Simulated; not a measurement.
Species: No II. Configuration: [Rn] 5f14 7s1. Method: scalar-relativistic Kohn-Sham, PBEsol, spin-unpolarised, spherical densities, finite nucleus; Fermi nuclear charge, rms radius 5.9 fm (estimated from 0.836 A^(1/3) + 0.57 fm); computed with a radial shooting solver on a logarithmic mesh with Libxc functionals.

Normalised radial functions P(r) = r R(r), r in bohr:

```
   r/bohr * 7p (the largest magnitude, 0.514, reaches the edge; | marks zero)
0.0006835                             *
0.0008085                             *
0.0009488                             *
 0.001122                             *
 0.001328                             *
 0.001558                             *
 0.001843                             *
 0.002163                             *
 0.002559                             *
 0.003003                             *
 0.003552                             *
 0.004202                             *
 0.004931                             |*
 0.005833                             |*
 0.006845                             |*
 0.008097                             |*
 0.009578                             |*
  0.01124                             | *
   0.0133                             | *
   0.0156                             | *
  0.01846                             | *
  0.02183                             | *
  0.02562                             |  *
  0.03031                             | *
  0.03557                             | *
  0.04208                             |*
  0.04938                             *
  0.05841                            *|
   0.0691                           * |
  0.08108                          *  |
  0.09592                          *  |
   0.1126                          *  |
   0.1332                            *|
   0.1575                             |*
   0.1848                             |  *
   0.2187                             |    *
   0.2566                             |   *
   0.3035                             | *
   0.3562                           * |
   0.4214                        *    |
   0.4984                      *      |
   0.5849                       *     |
   0.6919                            *|
    0.812                             |   *
   0.9605                             |        *
    1.136                             |           *
    1.333                             |          *
    1.577                             |      *
    1.851                             |*
     2.19                       *     |
     2.59               *             |
     3.04        *                    |
    3.596    *                        |
     4.22  *                          |
    4.991    *                        |
    5.858        *                    |
    6.929             *               |
    8.197                   *         |
    9.619                       *     |
    11.38                           * |
    13.35                            *|
     15.8                             *
```

7p (empty): eigenvalue -5.082 eV, 5 radial nodes at r = 0.0517, 0.146, 0.331, 0.722, 1.91 bohr, <r> = 4.89 bohr, 90 % of the charge inside 7.15 bohr.

Timing: the run behind this took 0.22 s of wall time on one thread (processor not recorded).
